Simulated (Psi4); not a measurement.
F₃Sb, triplet, geometry from GFN2-xTB (a higher spin typed on purpose: for a closed-shell molecule this is an excited state) (all electrons, no relativity), with bond 3-1 at 1.5 times its length.

The Psi4 input:
```
memory 2 GB

molecule {
0 3
Sb   -0.09185253    0.05664473    0.05583195
F    -1.71490896   -1.43900085   -0.07563414
F     1.21423101    2.98778280    0.93528042
F     1.45653683   -0.89272271   -0.88287786
}

set {
  basis sto-3g
  reference uhf
  scf_type pk
  stability_analysis check
}

energy('scf')
print_variables()
```

**Question.** What does this run give for the <S^2>, total energy, number of basis functions, dipole moment, nuclear repulsion energy?

**Answer.** 
```json
{
 "<S^2>": "2.099",
 "total_energy": "-6545.337693 Ha",
 "number_of_basis_functions": "42",
 "dipole_moment": "0.59 D",
 "nuclear_repulsion_energy": "332.4967 Eh"
}
```

These values belong to the state on which the SCF converged, which isn't the lowest: the stability analysis gives a negative eigenvalue (-0.061), so this UHF solution is unstable and a lower one exists. The run only checks for this and doesn't follow the instability.
